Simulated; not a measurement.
The numbers below are computed, except where a source is named.
All-electron atom: Xe+ in [Kr] 4d10 5s1 5p6 (not the ground configuration).

Level of theory: Dirac Kohn-Sham, BLYP, spin-unpolarised, spherical densities, finite nucleus; Fermi nuclear charge, rms radius 4.7859 fm (a radial shooting solver on a logarithmic mesh with Libxc functionals).

Energy parts (hartree):
total: -7449.78615
kinetic: 7914.34163
electron-nucleus: -18092.24521
Hartree: 2915.63753
exchange-correlation: -187.52010

Orbitals (lengths in bohr, moments of r in powers of bohr):
orbital  occ.  eigenvalue (hartree)      <r^2>
1s1/2       2             -1262.728  0.0009637
2s1/2       2             -196.8046    0.01543
2p1/2       2             -184.9466    0.01139
2p3/2       4             -173.0112    0.01267
3s1/2       2             -40.57685     0.1072
3p1/2       2             -35.64572     0.1020
3p3/2       4             -33.37937     0.1100
3d3/2       4             -24.69491    0.09197
3d5/2       6             -24.21584    0.09427
4s1/2       2              -7.65551     0.5800
4p1/2       2              -5.90944     0.6332
4p3/2       4              -5.45606     0.6813
4d3/2       4              -2.63077     0.8816
4d5/2       6              -2.55745     0.9036
5s1/2       1              -1.08865      3.701
5p1/2       2              -0.67502      5.062
5p3/2       4              -0.62239      5.530

The highest occupied level is 5p3/2 at -16.936 eV. The density falls to 0.001 e/bohr^3 at r = 4.16 bohr. Summed over all electrons, <r^2> = 51.94 bohr^2, which gives a Langevin (diamagnetic) susceptibility term of -41.1 x 10^-6 cm^3/mol. The electron density at the nucleus is 2.716e+05 e/bohr^3.

Time and hardware: the calculation behind this took 0.1 s (wall time) on one thread (processor not recorded).
